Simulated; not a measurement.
Reaction (cleavage of the Si–Si bond): `[SiH3][SiH2]N[SiH2]Cl` + `CC(N)O` → `CC(O)N[SiH3]` + `[SiH3]N[SiH2]Cl`

Program: an electronic-structure code. Geometries: PBE0-D4/def2-TZVP. ΔE: electronic, gas phase. CBS: MP2 limit from def2 TZ/QZ plus the TZ coupled-cluster correction, frozen cores. Functionals use def2-TZVPP. B3LYP here is the variant with VWN-RPA as its local correlation; programs differ in this. One conformer a species, not always the lowest.

```json
{"level": "PBE-D4", "ΔE (kcal/mol)": "-6.3", "difference from CCSD(T)/CBS": "4.8"}
{"level": "r2SCAN-D4", "ΔE (kcal/mol)": "-9.6", "difference from CCSD(T)/CBS": "1.5"}
{"level": "PBE0-D4", "ΔE (kcal/mol)": "-7.7", "difference from CCSD(T)/CBS": "3.4"}
{"level": "B3LYP-D4", "ΔE (kcal/mol)": "-10.8", "difference from CCSD(T)/CBS": "0.3"}
{"level": "ωB97X-V", "ΔE (kcal/mol)": "-10.6", "difference from CCSD(T)/CBS": "0.5"}
{"level": "ωB97M-V", "ΔE (kcal/mol)": "-11.8", "difference from CCSD(T)/CBS": "-0.7"}
{"level": "B2PLYP", "ΔE (kcal/mol)": "-12.4", "difference from CCSD(T)/CBS": "-1.3"}
{"level": "PBE", "ΔE (kcal/mol)": "-6.9", "difference from CCSD(T)/CBS": "4.2"}
{"level": "r2SCAN", "ΔE (kcal/mol)": "-9.8", "difference from CCSD(T)/CBS": "1.3"}
{"level": "PBE0", "ΔE (kcal/mol)": "-8.3", "difference from CCSD(T)/CBS": "2.8"}
{"level": "B3LYP", "ΔE (kcal/mol)": "-11.8", "difference from CCSD(T)/CBS": "-0.7"}
{"level": "HF/def2-TZVPP", "ΔE (kcal/mol)": "-15.9", "difference from CCSD(T)/CBS": "-4.8"}
{"level": "MP2/def2-TZVPP", "ΔE (kcal/mol)": "-13.2", "difference from CCSD(T)/CBS": "-2.1"}
{"level": "SCS-MP2/def2-TZVPP", "ΔE (kcal/mol)": "-13.9", "difference from CCSD(T)/CBS": "-2.8"}
{"level": "CCSD/def2-TZVPP", "ΔE (kcal/mol)": "-11.8", "difference from CCSD(T)/CBS": "-0.7"}
{"level": "CCSD(T)/def2-TZVPP", "ΔE (kcal/mol)": "-11.2", "difference from CCSD(T)/CBS": "-0.1"}
{"level": "HF/def2-QZVPP", "ΔE (kcal/mol)": "-16.3", "difference from CCSD(T)/CBS": "-5.2"}
{"level": "MP2/def2-QZVPP", "ΔE (kcal/mol)": "-13.2", "difference from CCSD(T)/CBS": "-2.1"}
{"level": "SCS-MP2/def2-QZVPP", "ΔE (kcal/mol)": "-14.0", "difference from CCSD(T)/CBS": "-2.9"}
{"level": "HF/CBS(def2)", "ΔE (kcal/mol)": "-16.3", "difference from CCSD(T)/CBS": "-5.2"}
{"level": "MP2/CBS(def2)", "ΔE (kcal/mol)": "-13.0", "difference from CCSD(T)/CBS": "-1.9"}
{"level": "CCSD/CBS(def2)", "ΔE (kcal/mol)": "-11.7", "difference from CCSD(T)/CBS": "-0.6"}
{"level": "CCSD(T)/CBS", "ΔE (kcal/mol)": "-11.1", "difference from CCSD(T)/CBS": "0"}
```

Largest T1 diagnostic among the species: 0.011.

The D4 term adds +0.9 kcal/mol with B3LYP and +0.6 kcal/mol with PBE0; it sums over pairs of atoms, weighted by their polarisabilities, and B3LYP, whose exchange is more repulsive, gets the larger term. From PBE to PBE0 (25 % exact exchange), in def2-TZVPP and without D4, ΔE moves by −1.4 kcal/mol.

CCSD(T)/CBS has its own doubt, a few kJ/mol and more with outer-core shells, so smaller differences from it don't rank the levels.

Wall-clock times of runs on species here (10 to 14 atoms): PBE-D4/def2-TZVPP single point (4 runs), 2.5 to 5.5 s each; B3LYP-D4/def2-TZVPP single point (4 runs), 4.5 to 12 s each; wB97X-V/def2-TZVPP single point (4 runs), 7 to 13 s each; wB97M-V/def2-TZVPP single point (4 runs), 9.5 to 21 s each; PBE0-D4/def2-TZVP relaxation (4 runs), 25 to 84 s each; CCSD(T)/def2-TZVPP single point (4 runs), 49 s to 8.8 min each. They ran on 2 to 4 threads of Arm Neoverse V1 or Arm Neoverse V2 (where recorded). Some hosts were shared, and the program was a development build.
